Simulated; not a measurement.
System: Si2H4Cl, charge 0, doublet. Si2H4Cl (SMILES [SiH2][SiH2]Cl, doublet).
B3LYP-D3(BJ)/def2-TZVP minimum from the program:
```xyz
7

Si     0.3164     0.5603    -0.5398
Cl     1.4427    -0.2255     1.0167
Si    -1.8307    -0.3361    -0.4047
H      0.2720     2.0305    -0.3842
H      1.0267     0.2311    -1.7977
H     -2.7690     0.2504    -1.3965
H     -1.8571    -1.8178    -0.4832
```
Charge 0, spin multiplicity 2.

Quantity: atomisation energy (electronic, to ground-state atoms), in kcal/mol. Radicals and triplets start from unrestricted determinants; spin-orbit coupling is neglected. CBS(X,Y): correlation extrapolated as X^-3, Hartree-Fock from the larger set. A bracket is a step between two methods taken in the basis named. Functionals run without relativity, which enters their misses. 'core' is core correlation in cc-pwCVTZ (1s frozen past Ne), 'X2C' scalar relativity in cc-pVTZ-DK, both at CCSD(T). For partners of very few electrons the exact lower level stands in for a higher one.

CCSD(T)/CBS(cc-pV(T+d)Z,cc-pV(Q+d)Z) + [CCSDT(Q) - CCSD(T)]/cc-pV(D+d)Z + core + X2C gives 457.2 kcal/mol.

### Question
How far off this value is PBE/def2-TZVPD, in which direction, and which of these levels come nearer: r2SCAN/def2-TZVPD, B3LYP/def2-TZVPD, PBE0/def2-TZVPD, wB97M-V/def2-TZVPD, CCSD(T)/CBS(cc-pV(T+d)Z,cc-pV(Q+d)Z) + core + X2C?

### Answer
PBE gives 449.6 kcal/mol, 7.6 kcal/mol below it. Differences of the others: r2SCAN/def2-TZVPD 2.5; B3LYP/def2-TZVPD -8.8; PBE0/def2-TZVPD -7.1; wB97M-V/def2-TZVPD -1.5; CCSD(T)/CBS(cc-pV(T+d)Z,cc-pV(Q+d)Z) + core + X2C -0.4 kcal/mol. Nearer than PBE: r2SCAN/def2-TZVPD, PBE0/def2-TZVPD, wB97M-V/def2-TZVPD, CCSD(T)/CBS(cc-pV(T+d)Z,cc-pV(Q+d)Z) + core + X2C.
